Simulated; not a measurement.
Species: Lr+. Configuration: [Rn] 5f14 7s2. All-electron calculation, scalar-relativistic Kohn-Sham, r2SCAN, spin-polarised, spherical densities, finite nucleus; meta-GGA in the generalised Kohn-Sham scheme; Fermi nuclear charge, rms radius 5.95 fm (estimated from 0.836 A^(1/3) + 0.57 fm). Program: a radial shooting solver on a logarithmic mesh with Libxc functionals.

Normalised radial functions P(r) = r R(r), r in bohr:

| r | 7s |
|---|---|
| 0.001729 | 0.0422 |
| 0.002029 | 0.0448 |
| 0.002362 | 0.0471 |
| 0.002772 | 0.0491 |
| 0.003253 | 0.0505 |
| 0.003817 | 0.0510 |
| 0.004444 | 0.0504 |
| 0.005215 | 0.0483 |
| 0.00612 | 0.0445 |
| 0.007181 | 0.0386 |
| 0.00836 | 0.0307 |
| 0.009811 | 0.0198 |
| 0.01151 | 0.0064 |
| 0.01351 | -0.0093 |
| 0.01573 | -0.0255 |
| 0.01846 | -0.0429 |
| 0.02166 | -0.0585 |
| 0.02542 | -0.0699 |
| 0.02959 | -0.0740 |
| 0.03473 | -0.0684 |
| 0.04075 | -0.0508 |
| 0.04782 | -0.0210 |
| 0.05567 | 0.0158 |
| 0.06533 | 0.0570 |
| 0.07667 | 0.0902 |
| 0.08997 | 0.1032 |
| 0.1047 | 0.0878 |
| 0.1229 | 0.0400 |
| 0.1442 | -0.0303 |
| 0.1693 | -0.1004 |
| 0.1971 | -0.1390 |
| 0.2312 | -0.1258 |
| 0.2714 | -0.0517 |
| 0.3185 | 0.0597 |
| 0.3707 | 0.1568 |
| 0.4351 | 0.1992 |
| 0.5105 | 0.1496 |
| 0.5991 | 0.0181 |
| 0.6975 | -0.1371 |
| 0.8185 | -0.2671 |
| 0.9605 | -0.3084 |
| 1.127 | -0.2393 |
| 1.312 | -0.0858 |
| 1.54 | 0.1279 |
| 1.807 | 0.3442 |
| 2.121 | 0.5190 |
| 2.469 | 0.6209 |
| 2.897 | 0.6476 |
| 3.4 | 0.5942 |
| 3.99 | 0.4818 |
| 4.645 | 0.3499 |
| 5.451 | 0.2174 |
| 6.396 | 0.1152 |
| 7.506 | 0.0512 |
| 8.738 | 0.0198 |
| 10.25 | 0.0059 |

7s: eigenvalue -11.528 eV, 6 radial nodes at r = 0.0123, 0.0523, 0.135, 0.293, 0.610, 1.40 bohr, <r> = 3.21 bohr, 90 % of the charge inside 4.64 bohr.

Time and hardware: the run behind this took 0.42 s of wall time on one thread (processor not recorded).
